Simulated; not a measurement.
Isoelectronic series with 78 electrons, all held in the configuration [Xe] 4f14 5d9 6s1, which need not be the ground one along the series. Method: Dirac Kohn-Sham, LDA (Slater exchange, Perdew-Wang correlation), spin-unpolarised, spherical densities, point nucleus; open shells fill j = l - 1/2 first; computed with a radial shooting solver on a logarithmic mesh with Libxc functionals. Total energies (hartree) and orbital eigenvalues (hartree):

| ion | E (hartree) | 5d5/2 | 6s1/2 | 5d3/2 | 5p3/2 |
|---|---|---|---|---|---|
| Pt | -18436.4511 | -0.21429 | -0.21906 | -0.26336 | -1.91513 |
| Bi5+ | -21563.7327 | -3.05702 | -2.37635 | -3.17839 | -5.44750 |
| Ra10+ | -25011.3022 | -7.33839 | -5.64492 | -7.56374 | -10.46701 |
| Np15+ | -28801.1871 | -12.80344 | -9.88649 | -13.17116 | -16.71019 |
| Cf20+ | -32962.7647 | -19.37514 | -15.08594 | -19.93136 | -24.10960 |
| Lr25+ | -37535.2238 | -27.01772 | -21.26805 | -27.81725 | -32.64049 |
| Hs30+ | -42572.3624 | -35.71114 | -28.48577 | -36.81824 | -42.29425 |
| Og40+ | -54391.1389 | -56.20003 | -46.41054 | -58.15704 | -64.96710 |

5d5/2 drops below 6s1/2 between Pt and Bi5+.

Timing: 8 timed runs behind this needed 0.16 to 2.8 s of wall time each (median 0.18 s), on one thread of Arm Neoverse V2. The hosts were shared with other jobs.
